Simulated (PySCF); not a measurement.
**EPR parameters of C6H11S**

C₆H₁₁S (doublet state).
Z-matrix (Å and degrees, GFN2-xTB geometry), rows numbered from 1:
```
C 
C   1  1.3238
C   2  1.4957  1  123.09
C   2  1.5159  1  121.69  3   177.70
C   4  1.4854  2  109.78  1   -93.78
S   5  1.7199  4  119.63  2   -88.29
C   6  1.8183  5  100.14  4  -174.69
H   1  1.0772  2  122.02  3   179.74
H   1  1.0773  2  121.74  3     0.08
H   3  1.0870  2  111.23  1     7.55
H   3  1.0896  2  110.37  1   128.86
H   3  1.0902  2  109.85  1  -112.76
H   4  1.0916  2  109.80  1   145.64
H   4  1.0935  2  109.46  1    25.75
H   5  1.0783  4  118.84  2    63.73
H   7  1.0859  6  109.35  5   -60.33
H   7  1.0848  6  107.11  5  -179.66
H   7  1.0860  6  109.13  5    60.79
```

The hyperfine couplings belong to this conformer and change with its torsions.

The species is `CC(=C)C[CH]SC` [radical].

Computed, not measured: UKS B3LYP, pcH-1 on C H S, non-relativistic, mean-field spin-orbit, GIAO (PySCF). One conformer (not necessarily the lowest) at the GFN2-xTB geometry, without solvent, vibrations or thermal averaging. The geometry wasn't refined by DFT: couplings that depend on bond lengths, twists or pyramidal angles can differ widely from those at the functional's own minimum. Stability of the SCF solution: not tested.

| Quantity | Value |
| --- | --- |
| g1, g2, g3 | 2.00189, 2.00377, 2.00765 |
| g_iso | 2.00443 |
| Form of g | rhombic: the two nearest values differ by 33 % of g3 − g1 |
| ⟨S²⟩ | 0.7546 (exact 0.7500) |

Isotropic coupling and dipolar principal values T1 to T3, in G (MHz turned into gauss with g_iso; 10 G = 1 mT):

```tsv
atom	isotope	a_iso	of which spin–orbit	T1	T2	T3	Mulliken spin population
C1	13C	0.6	0.0	-1.3	-0.9	2.2	0.04
C2	13C	19.0	0.0	-2.3	-1.2	3.5	0.01
C3	13C	-0.1	0.0	-0.2	-0.1	0.3	0.00
C4	13C	-8.4	0.0	-0.7	-0.2	0.9	-0.06
C5	13C	46.5	0.1	-24.5	-24.3	48.8	0.82
S6	33S	1.8	-0.1	-8.3	-6.8	15.0	0.17
C7	13C	2.8	0.0	-0.6	-0.3	0.8	0.00
H8	1H	-0.7	0.0	-0.6	-0.2	0.7	0.00
H9	1H	0.0	0.0	-0.8	-0.3	1.1	0.00
H10	1H	0.9	0.0	-0.4	-0.2	0.7	0.00
H11	1H	-0.6	0.0	-1.0	-0.5	1.5	0.00
H12	1H	-0.6	0.0	-0.5	-0.3	0.8	0.00
H13	1H	3.4	0.0	-1.5	-1.4	2.9	0.00
H14	1H	17.5	0.0	-1.7	-1.5	3.2	0.02
H15	1H	-9.6	0.0	-11.1	-0.6	11.8	-0.03
H16	1H	3.4	0.0	-1.0	-0.7	1.7	0.00
H17	1H	-0.5	0.0	-0.8	-0.6	1.4	0.00
H18	1H	4.0	0.0	-1.2	-0.7	1.9	0.01
```

The largest Mulliken spin populations are on C5 (+0.82) and S6 (+0.17). The angles at C5 add up to 354.2°, so it is nearly planar; its axial dipolar tensor and the negative coupling of its proton fit spin in a p orbital normal to that plane.

Axes: g2 points within 15° of the C5–S6 bond and g3 points within 6° of the S6–C7 bond.

Under fast tumbling the dipolar parts average out, and these isotropic splittings remain: 2 × 1H (H13/H14, I = 1/2, 3 lines) with 1.04 mT, 1 × 1H (H15, I = 1/2, 2 lines) with 0.96 mT, 3 × 1H (H16/H17/H18, I = 1/2, 4 lines) with 0.23 mT and 1 × 1H (H8, I = 1/2, 2 lines) with 0.07 mT.

Nuclei that the bonding pattern makes equivalent are averaged, as if the motion that swaps them (rotation, inversion, ring flip) were fast. The three 1H nuclei of mean +6.5 MHz run from -1.3 to 11.3 MHz in the frozen geometry. The 1H value of +29.3 MHz is a mean of couplings from 9.6 to 49.0 MHz in this one geometry, not an average over conformers.

The 33S coupling of S6 (5.0 MHz) shows only in satellite lines or after enrichment, since that isotope makes up about 0.76 % of natural sulfur.

The 13C coupling of C5 (130.4 MHz) shows only in satellite lines or after enrichment, since that isotope makes up about 1.07 % of natural carbon.

The spin density at the nucleus, in bohr⁻³, is negative for C4 (-0.0209) and H15 (-0.0060), for instance. A restricted open-shell determinant has no negative spin density anywhere; here it arises because α and β orbitals differ (spin polarisation).

Cost: the PySCF run behind this (18 atoms in its input) took 3.3 min of wall time on one thread of Intel Xeon at 2.5 GHz, with a peak memory of 0.97 GiB. The host was shared with other jobs.
